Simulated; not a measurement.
`BB(C)C` + `C#[C][GeH2][F]` → `C#CB(C)C` + `[BH2][GeH2][F]` at 600 K and 1 bar (redistribution).

Isolated molecules relaxed with PBE0-D4/def2-TZVP; ΔE leaves out vibrations. CCSD(T)/CBS is the MP2 limit (def2-TZVPP, def2-QZVPP) plus CCSD(T) − MP2 in def2-TZVPP, frozen cores. For Ge outer-core shells are correlated without core-valence functions, which leaves a few kJ/mol of doubt a bond. Scalar relativity is left out up to krypton.

| species | CCSD(T)/CBS energy (Eh) | H − E (kJ/mol) | S (J/(mol·K)) |
| --- | --- | --- | --- |
| `BB(C)C` | -130.47941 | 314.2 | 413.9 |
| `C#[C][GeH2][F]` | -2253.77838 | 144.8 | 382.7 |
| `C#CB(C)C` | -181.17974 | 315.2 | 431.2 |
| `[BH2][GeH2][F]` | -2203.09407 | 144.4 | 369.9 |

H − E and S are ideal-gas, rigid-rotor, harmonic terms from PBE0-D4/def2-TZVP, for one conformer and one mirror image of each species. 1 Eh = 2625.50 kJ/mol, R = 8.31446 J/(mol·K).

By hand: ΔE, ΔH, ΔS and ΔG.

ΔE = (-181.17974) + (-2203.09407) − (-130.47941) − (-2253.77838) = -0.01602 Eh = -42.1 kJ/mol. Δ(H − E) = 315.2 + 144.4 − 314.2 − 144.8 = 0.6, so ΔH = -41.5 kJ/mol. ΔS = 431.2 + 369.9 − 413.9 − 382.7 = 4.5 J/(mol·K). ΔG = -41.5 − 600 × (4.5)/1000 = -44.2 kJ/mol.

By hand: the equilibrium constant, and the temperature at which ΔG would vanish if ΔH and ΔS stayed fixed.

log₁₀ K = −ΔG/(RT ln 10) = 3.8. ΔH and −TΔS have one sign here, so there is no such temperature. One of them is within its doubt of zero, so this could turn.

The number of gas molecules stays the same, so ΔS is small and ΔH decides. A doubt of 5 kJ/mol in ΔE shifts log₁₀ K by 0.4 here. Other conformers and mirror images would add mixing entropy, several J/(mol·K) or more a flexible species. These are equilibria of isolated gas molecules and say nothing of rates. Largest T1 diagnostic: 0.013 (customary marks: 0.02 for closed shells, 0.045 for open ones).

Wall times of runs on species here (7 to 12 atoms): PBE0-D4/def2-TZVPP single point (4 runs), 2 to 3.7 s each; PBE0-D4/def2-TZVP relaxation (4 runs), 15 to 22 s each; MP2/def2-QZVPP single point (4 runs), 14 to 32 s each; PBE0-D4/def2-TZVP vibrational analysis (4 runs), 64 s to 3.7 min each; CCSD(T)/def2-TZVPP single point (4 runs), 40 s to 5.7 min each. They ran on 2 to 4 threads of Arm Neoverse V1 or Arm Neoverse V2 (where recorded). Some hosts were shared, so the times are rough. The program was a development build.
